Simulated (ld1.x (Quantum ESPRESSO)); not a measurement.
# uranium: excitation energies, all-electron against TM semilocal

| Quantity | Value |
| --- | --- |
| Element | uranium |
| Generator | ld1.x (Quantum ESPRESSO) 7.5 |
| Type | norm-conserving Troullier–Martins (semilocal form) |
| Functional | LDA (PZ) |
| Relativity | scalar-relativistic |
| Frozen core | [Rn] |
| Valence charge | 6 |
| Reference configuration | 5f3 6d1 7s1 7p1 |
| Partial waves | 7s (bound): rc 2.85 bohr; 6d (bound): rc 4.20 bohr; 5f (bound): rc 1.55 bohr; 7p (bound): rc 4.20 bohr |
| Local potential | the p channel |
| Core correction | Bessel-smoothed model core inside 0.85 bohr |

Energies are relative to the spin-unpolarised reference configuration 5f3 6d1 7s1 7p1; without spin polarisation the order of configurations can differ from experiment. Spin-polarised rows fill each open shell by Hund’s rule, majority spin first. The frozen-core shift is the all-electron ΔE with the core orbitals held at their reference shape minus the fully relaxed ΔE.

```tsv
valence configuration	charge	ΔE all-electron (eV)	error AE − PS (meV)	frozen-core shift (meV)
5f3 6d1 7s2 7p0	0	-3.281	-5.2	+1.3
5f3 6d1 7s1 7p0	+1	3.651	-4.1	+2.8
5f3 6d1 7s0 7p0	+2	15.996	-29	+33
5f4 6d1 7s0 7p0	+1	4.981	-513	+347
5f3 6d0 7s2 7p1	0	-1.608	-11	+8.1
5f2 6d2 7s2 7p0	0	-1.120	-322	+272
5f3 6d0 7s0 7p0	+3	34.358	-192	+266
5f3 6d1 7s1 7p1 (spin-polarised)	0	-2.142	+43	+6.0
5f3 6d1 7s2 7p0 (spin-polarised)	0	-4.619	+35	+14
```

Levels in the configuration 5f3 6d1 7s0 7p0:

```tsv
level	all-electron (eV)	pseudo (eV)
5f	-16.576	-16.551
6d	-14.412	-14.456
```

Cost: the run behind this took 3.8 s (wall time) on one thread (processor not recorded).
